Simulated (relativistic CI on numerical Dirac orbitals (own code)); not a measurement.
**Electric-dipole transitions in Ac XXVIII**

Computed by Dirac-Coulomb-Breit CI, separate exchange-only KLI orbitals for each configuration, QED by a radiative potential, unscaled Slater integrals (own radial code, finite nucleus).

Configurations in the expansion (outside the closed core [Kr] 4d10): 4f¹⁴5s², 4f¹⁴5s5p, 4f¹⁴5s5d, 4f¹³5s²5p, 4f¹⁴5s5f, 4f¹⁴5p5d, 4f¹⁴5s5g, 4f¹³5s²5d, 4f¹⁴5s6s, 4f¹⁴5s6p, 4f¹⁴5p5g, 4f¹⁴5d5f, 4f¹³5s²5f, 4f¹³5s²6s, 4f¹⁴5s6d, 4f¹³5s²6p, 4f¹⁴5p², 4f¹³5p³, 4f¹³5p²5d, 4f¹⁴5d², 4f¹³5p5d², 4f¹³5d³, 4f¹⁴5f², 4f¹³5p5f², 4f¹³5d5f², 4f¹⁴5p5f, 4f¹³5p²5f, 4f¹³5p5d5f, 4f¹⁴5g², 4f¹³5p5g², 4f¹³5d5g², 4f¹⁴5d5g, 4f¹³5p5d5g, 4f¹³5d²5g. Double excitations out of closed p, d and f shells are left out; levels of such configurations are missing from the list, as are those of other unlisted configurations, and high levels can miss mixing partners. These lack a partner that the ground configuration has and come out too high: 4f¹³5s²6s, 4f¹³5s²6p, 4f¹³5s²5f.

| λ vac (nm) | Lower | Upper | A (s⁻¹) | E lower (eV) | E upper (eV) |
| --- | --- | --- | --- | --- | --- |
| 4.8935 | 4f¹³5s²5p ³G5 [15] | 4f¹³5s²6s ³F°4 [180] | 8.02e+11 | 220.314 | 473.678 |
| 4.9720 | 4f¹⁴5s5p ³P°2 [4] | 4f¹⁴5s6s ³S1 [71] | 1.07e+12 | 111.520 | 360.883 |
| 7.7197 | 4f¹³5s²5p ³G3 [9] | 4f¹³5s²5d ³G°3 [43] | 3.34e+11 | 172.311 | 332.919 |
| 7.7363 | 4f¹³5s²5p ³D3 [7] | 4f¹³5s²5d ³G°4 [34] | 2.74e+11 | 163.296 | 323.559 |
| 7.7606 | 4f¹³5s²5p ³G4 [8] | 4f¹³5s²5d ³G°4 [34] | 3.80e+11 | 163.798 | 323.559 |
| 7.7708 | 4f¹³5s²5p ³D3 [7] | 4f¹³5s²5d ³F°3 [33] | 4.97e+11 | 163.296 | 322.849 |
| 7.8499 | 4f¹³5s²5p ³G3 [9] | 4f¹³5s²5d ³H°4 [38] | 6.45e+11 | 172.311 | 330.256 |
| 7.8575 | 4f¹³5s²5p ³F2 [10] | 4f¹³5s²5d ³F°2 [39] | 4.45e+11 | 173.504 | 331.295 |
| 7.8615 | 4f¹³5s²5p ³G4 [8] | 4f¹³5s²5d ³H°5 [32] | 6.57e+11 | 163.798 | 321.509 |
| 7.8767 | 4f¹⁴5s5p ³P°0 [2] | 4f¹⁴5s5d ³D1 [13] | 4.22e+11 | 54.200 | 211.607 |
| 7.9103 | 4f¹³5s²5p ³D3 [7] | 4f¹³5s²5d ³P°2 [31] | 6.50e+11 | 163.296 | 320.035 |
| 7.9257 | 4f¹³5p³ ³G5 [61] | 4f¹³5p²5d ³H°6 [220] | 7.95e+11 | 348.405 | 504.837 |
| 7.9364 | 4f¹³5p³ ³G4 [68] | 4f¹³5p²5d ³I°5 [280] | 7.87e+11 | 358.553 | 514.776 |
| 7.9737 | 4f¹⁴5p² ³P0 [6] | 4f¹⁴5p5d ³D°1 [28] | 8.01e+11 | 123.741 | 279.232 |
| 8.0160 | 4f¹⁴5s5p ³P°1 [3] | 4f¹⁴5s5d ³D2 [14] | 6.76e+11 | 58.659 | 213.331 |
| 8.1033 | 4f¹⁴5p5d ³F°3 [29] | 4f¹⁴5d² ¹G4 [108] | 5.05e+11 | 285.300 | 438.304 |
| 8.1560 | 4f¹⁴5p² ¹D2 [12] | 4f¹⁴5p5d ³F°3 [35] | 4.99e+11 | 177.632 | 329.647 |
| 9.5861 | 4f¹⁴5p5d ³F°2 [27] | 4f¹⁴5p5f ³G3 [75] | 4.81e+11 | 269.717 | 399.055 |
| 9.6103 | 4f¹⁴5s5d ³D2 [14] | 4f¹⁴5s5f ³F°3 [57] | 4.17e+11 | 213.331 | 342.342 |
| 9.6293 | 4f¹³5s²5d ³H°4 [38] | 4f¹³5s²5f ³I5 [147] | 5.16e+11 | 330.256 | 459.012 |
| 9.6382 | 4f¹³5s²5d ³G°4 [34] | 4f¹³5s²5f ³H5 [130] | 3.79e+11 | 323.559 | 452.198 |
| 9.6453 | 4f¹³5s²5d ³H°5 [32] | 4f¹³5s²5f ³I6 [121] | 5.38e+11 | 321.509 | 450.053 |
| 9.7813 | 4f¹⁴5s5p ³P°2 [4] | 4f¹⁴5p² ³P2 [25] | 1.66e+11 | 111.520 | 238.277 |
| 10.027 | 4f¹⁴5s5d ³D3 [17] | 4f¹⁴5s5f ³F°4 [60] | 3.10e+11 | 221.517 | 345.168 |
| 10.120 | 4f¹⁴5s5d ³D3 [18] | 4f¹⁴5s5f ³F°4 [60] | 4.41e+11 | 222.657 | 345.168 |
| 10.179 | 4f¹⁴5s² ¹S0 [1] | 4f¹⁴5s5p ¹P°1 [5] | 4.12e+11 | 0.000 | 121.799 |
| 10.283 | 4f¹³5s²5d ³H°6 [40] | 4f¹³5s²5f ³I7 [128] | 4.86e+11 | 331.552 | 452.126 |
| 10.287 | 4f¹³5s²5d ³H°5 [54] | 4f¹³5s²5f ³I6 [158] | 4.85e+11 | 341.184 | 461.711 |
| 10.301 | 4f¹³5s²5d ³G°5 [47] | 4f¹³5s²5f ³H6 [136] | 3.93e+11 | 334.332 | 454.693 |
| 10.421 | 4f¹⁴5s5p ³P°1 [3] | 4f¹⁴5p² ¹D2 [12] | 1.59e+11 | 58.659 | 177.632 |
| 10.637 | 4f¹⁴5p² ³P2 [25] | 4f¹⁴5s5f ¹F°3 [66] | 6.86e+11 | 238.277 | 354.835 |
| 10.644 | 4f¹⁴5s5p ¹P°1 [5] | 4f¹⁴5p² ³P2 [25] | 5.34e+11 | 121.799 | 238.277 |
| 10.670 | 4f¹⁴5s5f ¹F°3 [66] | 4f¹⁴5p5f ¹G4 [177] | 9.85e+11 | 354.835 | 471.033 |
| 10.723 | 4f¹⁴5s5f ³F°4 [60] | 4f¹⁴5p5f ³G5 [154] | 7.50e+11 | 345.168 | 460.792 |
| 10.848 | 4f¹³5p³ ⁵F5 [78] | 4f¹³5p²5d ³H°6 [288] | 4.11e+11 | 402.248 | 516.545 |
| 10.951 | 4f¹⁴5s5p ³P°2 [4] | 4f¹⁴5s5d ¹D2 [20] | 1.48e+11 | 111.520 | 224.741 |
| 11.139 | 4f¹³5s²5p ³F3 [24] | 4f¹³5s²5d ³G°4 [59] | 2.27e+11 | 232.018 | 343.328 |
| 11.146 | 4f¹³5s²5p ³G5 [15] | 4f¹³5s²5d ³H°6 [40] | 3.16e+11 | 220.314 | 331.552 |
| 11.148 | 4f¹³5s²5p ³G4 [22] | 4f¹³5s²5d ³H°5 [54] | 3.14e+11 | 229.972 | 341.184 |
| 11.149 | 4f¹³5p³ ³H6 [84] | 4f¹³5p²5d ³I°7 [293] | 3.62e+11 | 406.107 | 517.313 |
| 11.156 | 4f¹⁴5s5p ³P°2 [4] | 4f¹⁴5s5d ³D3 [18] | 1.75e+11 | 111.520 | 222.657 |
| 11.160 | 4f¹³5s²5p ³F4 [19] | 4f¹³5s²5d ³G°5 [47] | 2.20e+11 | 223.235 | 334.332 |
| 11.272 | 4f¹⁴5s5p ³P°2 [4] | 4f¹⁴5s5d ³D3 [17] | 1.27e+11 | 111.520 | 221.517 |
| 11.400 | 4f¹⁴5p² ³P1 [11] | 4f¹⁴5p5d ³P°2 [30] | 2.42e+11 | 176.664 | 285.425 |
| 11.515 | 4f¹⁴5p² ¹D2 [12] | 4f¹⁴5p5d ³F°3 [29] | 1.78e+11 | 177.632 | 285.300 |

Terms are leading LS components. Brackets give the number of a level in order of energy, since labels repeat. The list gives strong lines, with weight on those to low levels, without lines whose two gauges differ by over a factor of 2.5, among the lowest 400 of 10579 levels, so that lines to higher ones, which can be the strongest, are missing. Levels whose partners in the same complex of configurations lie outside the list can be far off, and so can their lines. Rates are taken at the computed energies, electric ones in the length gauge.

At this charge energies of transitions that change n are usually good to better than 1 %, and those within a shell (Δn = 0) to a few per cent.

LS names give the leading component of a level, which can be under half, so a name can repeat, a term be missing and a line seem to break the LS rules.

Time and hardware: the run behind this took 15 s of wall time on one thread of Intel Xeon Platinum 8375C (Ice Lake). The host was shared with other jobs, which can slow a run.
